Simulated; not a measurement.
Total energies of CoCl tetraazaporphyrin (C₁₆H₈ClCoN₈) from the program at B3LYP-D4/def2-TZVP, gas phase (1 Eh = 27.2114 eV = 2625.5 kJ/mol). The reference geometry is relaxed at PBE-D4/def2-SVP.

```xyz
34

C    -0.466   -2.875    3.005
C    -0.967   -1.786    3.659
C    -0.847   -0.657    2.749
N    -1.262    0.560    3.069
C    -1.143    1.571    2.221
C    -1.592    2.916    2.544
C    -1.337    3.691    1.449
C    -0.731    2.823    0.452
N    -0.372    3.260   -0.746
C     0.177    2.448   -1.637
C     0.579    2.901   -2.960
C     1.082    1.812   -3.613
C     0.989    0.689   -2.693
N     1.378   -0.533   -3.023
C     1.281   -1.539   -2.167
C     1.697   -2.892   -2.503
C     1.441   -3.668   -1.408
C     0.867   -2.792   -0.398
N     0.485   -3.234    0.791
C    -0.037   -2.416    1.692
N    -0.252   -1.055    1.564
N     0.802   -1.492   -0.869
N     0.460    1.102   -1.482
N    -0.596    1.538    0.950
H    -0.371   -3.915    3.336
H    -1.390   -1.700    4.666
H    -2.040    3.182    3.508
H    -1.522    4.758    1.281
H     0.470    3.937   -3.297
H     1.493    1.724   -4.625
H     2.128   -3.162   -3.473
H     1.608   -4.738   -1.247
Co   -0.016   -0.004   -0.006
Cl   -1.998   -0.451   -0.786
```

```tsv
state	geometry	energy (Eh)
charge 0 singlet	reference	-2896.16472
charge 1 doublet	reference	-2895.88601
charge -1 doublet	reference	-2896.26607
charge 0 triplet	relaxed at PBE-D4/def2-SVP	-2896.15882
charge 0 quintet	relaxed at PBE-D4/def2-SVP	-2896.14083
free C atom (triplet)	–	-37.85948
free N atom (quartet)	–	-54.60397
free H atom (doublet)	–	-0.50215
free Co atom (quartet)	–	-1382.76639
free Cl atom (doublet)	–	-460.16697
```

B3LYP takes the VWN-RPA correlation. Single mean-field runs in def2-TZVP are fitted with def2-universal-jkfit.

(1) Work out the vertical ionisation energy to the doublet.

(2) Work out the vertical electron affinity, to the doublet.

(3) Give the fundamental gap IE − EA, the Mulliken electronegativity (IE + EA)/2 and the hardness (IE − EA)/2.

(4) Which of the charge 0 states is lowest, and how far above it are the others?

(5) What is the binding energy per atom against free atoms?

(1) E(charge 1 doublet) − E(charge 0 singlet) = -2895.88601 − (-2896.16472) = 0.27871 Eh = 7.58 eV. For comparison, −ε of the highest occupied level is 6.18 eV at this level, 1.40 eV less.

(2) E(charge 0 singlet) − E(charge -1 doublet) = -2896.16472 − (-2896.26607) = 0.10135 Eh = 2.76 eV. The basis lacks diffuse functions, which makes affinities too small.

(3) From the values in Eh: IE − EA = 0.27871 − 0.10135 = 0.17736 Eh = 4.83 eV; (IE + EA)/2 = 5.17 eV; (IE − EA)/2 = 2.41 eV. The HOMO–LUMO gap of the same run is 2.53 eV, 2.30 eV smaller than the fundamental gap.

(4) The singlet. triplet: -2896.15882 − (-2896.16472) = 0.00590 Eh = 15.5 kJ/mol; quintet: -2896.14083 − (-2896.16472) = 0.02389 Eh = 62.7 kJ/mol.

(5) Atoms: 16 × (-37.85948) + 8 × (-54.60397) + 8 × (-0.50215) + 1 × (-1382.76639) + 1 × (-460.16697) = -2889.53400 Eh. Binding: -2889.53400 − (-2896.16472) = 6.63072 Eh = 180.43 eV, or 5.31 eV for each of 34 atoms (no zero-point energy, no counterpoise term).

The restricted singlet is unstable towards broken spin symmetry in Hartree–Fock (as tested in another run); at B3LYP-D4/def2-TZVP this wasn't settled.

Timing: 5 timed runs behind this (B3LYP-D4/def2-TZVP single point; inputs of 34 atoms) took 8.5 to 58 s of wall time each (median 21 s), on one NVIDIA H100 GPU, with 2 threads of AMD EPYC 7R13. Launch command: `dft run in.yaml --threads 2 --pin off --events-out ev --progress --plain --max-ram 32768MiB --backend cuda --devices 0, --max-vram 18GiB`. The hosts and some GPUs were shared, and the program was a development build.
